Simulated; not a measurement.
All-electron atom: Bk V in [Rn] 5f7. Calculated with a radial shooting solver on a logarithmic mesh with Libxc functionals: scalar-relativistic Kohn-Sham, PBE, spin-unpolarised, spherical densities, finite nucleus; Fermi nuclear charge, rms radius 5.82 fm (estimated from 0.836 A^(1/3) + 0.57 fm).

X-ray form factor f0, the Fourier transform of the density (f0(0) = 93):

| sin(theta)/lambda (1/angstrom) | f0 (electrons) |
|---|---|
| 0.05 | 92.168 |
| 0.1 | 89.803 |
| 0.15 | 86.261 |
| 0.2 | 82.000 |
| 0.25 | 77.464 |
| 0.3 | 72.996 |
| 0.4 | 64.971 |
| 0.5 | 58.393 |
| 0.6 | 52.966 |
| 0.8 | 44.359 |
| 1 | 37.813 |
| 1.25 | 31.542 |
| 1.5 | 26.532 |
| 2 | 19.193 |

Cost: the calculation behind this took 0.22 s (wall time) on one thread (processor not recorded).
